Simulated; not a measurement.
Question: Name a neutral molecule of As, C, N, O and H with LUMO energy (PBE/def2-TZVPP) between -0.95 and -0.65 eV and size of the dipole moment (ωB97M-V/def2-TZVPP) between 0.70 and 1.00 D (PBE0-D4/def2-TZVP geometry).

Answer: `OCN[AsH2]` (-0.86 eV, 0.91 D). Other molecules can fit too; these were computed, each in one conformer that needn't be the lowest.

Wall-clock time of a run on this molecule: PBE0-D4/def2-TZVP relaxation, 26 s. It ran on 4 threads of AMD EPYC 7R43. Shared host; development build.
